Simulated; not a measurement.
The numbers below are computed, except where a source is named.
Initial-state core-level shifts of neutral rutherfordium when its valence configuration changes from [Rn] 5f14 6d2 7s2. Code: a radial shooting solver on a logarithmic mesh with Libxc functionals. Model: scalar-relativistic Kohn-Sham, PBE, spin-polarised, spherical densities, finite nucleus; open shells are filled with parallel spins first (spin-orbit coupling, left out, can overturn this in heavy ions); Fermi nuclear charge, rms radius 5.95 fm (estimated from 0.836 A^(1/3) + 0.57 fm). Shifts are changes of the shell-averaged eigenvalues in eV (positive: less bound); the change of the density at the nucleus, which sets a Mossbauer isomer shift, is in e/bohr^3, on a base of 1.951e+07.

valence                    3d       4s       4d       5s  density at nucleus
5f14 6d1 7s2 7p1       -2.909   -2.904   -2.906   -2.910                +130
5f14 6d1.5 7s2 7p0.5   -1.426   -1.424   -1.425   -1.427                 +64
5f13 6d2.5 7s2 7p0.5   -8.403   -8.328   -8.301   -8.127                +444
5f12 6d3.5 7s2 7p0.5  -15.584  -15.409  -15.343  -14.926                +828
5f13 6d2 7s2 7p1      -10.009   -9.929   -9.903   -9.729                +518
5f14 7s2 7p2           -5.995   -5.981   -5.985   -5.992                +268
5f14 6d3 7s1           +0.976   +0.969   +0.972   +0.975                -478
5f13.5 6d2 7s2 7p0.5   -4.893   -4.858   -4.846   -4.768                +253
5f11 6d3.5 7s2 7p1.5  -26.607  -26.283  -26.170  -25.428               +1400

Time and hardware: 10 timed runs behind this took 0.25 to 0.27 s of wall time each (median 0.26 s), on one thread (processor not recorded).
